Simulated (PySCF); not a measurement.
# Structure elucidation problem

The spectra below were simulated for a compound C3H6F3NSi.

1H NMR (500 MHz, computed): δ 4.71 (s, 3H), 3.82 (m, 2H), -0.08 (br s, 1H).

13C{1H} NMR (computed): δ 166.9 (C), 142.6 (C), 47.4 (CH2).

[PySCF 2.14.0 with density-fitted response routines: geometry: GFN2-xTB; GIAO PBE0/pcSseg-1 shieldings; isolated molecule; no relativistic terms; fast rotation and ring inversion assumed for equivalent nuclei; a single conformation]

Scale: 1H (σ = 31.72 ppm) and 13C (σ = 186.93 ppm) against TMS (reference shieldings calculated alike).

Choose the structure that fits.
A. FC(F)(F)C/C=N/[SiH3]
B. FC(F)=C(F)CN[SiH3]
C. C=C(C(F)F)[Si@H](N)F

## Answers

B. 

- The formula gives 1 degree of unsaturation (no ring in the answer).
- 3 carbon signals for 3 carbons: no two carbons are equivalent.
- Carbon types of the structure: 2 × C, 1 × CH2, leaving 4 H on heteroatoms.
- δC 166.9, 142.6: fully substituted alkene carbon.
- δC 47.4: allylic sp3 CH2 bonded to N; deshielded by the electronegative neighbour.
- δH 4.71: hydrogen on a silicon bonded to N.
- δH 3.82: hydrogen on an allylic sp3 CH2 bonded to N; its carbon carries N, an electronegative neighbour.
- δH -0.08: hydrogen on a nitrogen bonded to C, Si; labile proton, position sensitive to the medium.

The others: FC(F)(F)C/C=N/[SiH3] would give 3 signals for carbon-bound and other non-exchanging H, not 2; C=C(C(F)F)[Si@H](N)F would give 4 signals for carbon-bound and other non-exchanging H, not 2.

The OH or NH signal is concentration- and solvent-dependent in practice; the value given is the gas-phase one. Splittings by 19F in the carbon and heteronuclear signals aren't shown, as no couplings were computed. Shifts are as computed. Against solution values, carbons near 30 ppm lie about +3 ppm off and those near 130 ppm about +5 ppm (rms about the fit 2.1 ppm; single classes can miss by 10 ppm). Of 1328 compounds with measured shifts, 309 miss one by over three times the rms of a fit or turn the order of signals round; such compounds aren't used in these exercises. Signals without a measured value on file couldn't be tested in this way; 1H shifts scatter by 0.2 ppm about their fit, and single ones miss by 0.5 ppm. Multiplicities follow the n + 1 count of equivalent neighbours, as no J values were calculated; m marks all less simple cases, F and P coupling included.

Run times: 3 timed runs behind this (PBE0/pcSseg-1 NMR shielding; inputs of 14 atoms) took 44 to 49 s of wall time each, on one thread of Arm Neoverse N1. The hosts were shared with other jobs, which can slow a run.
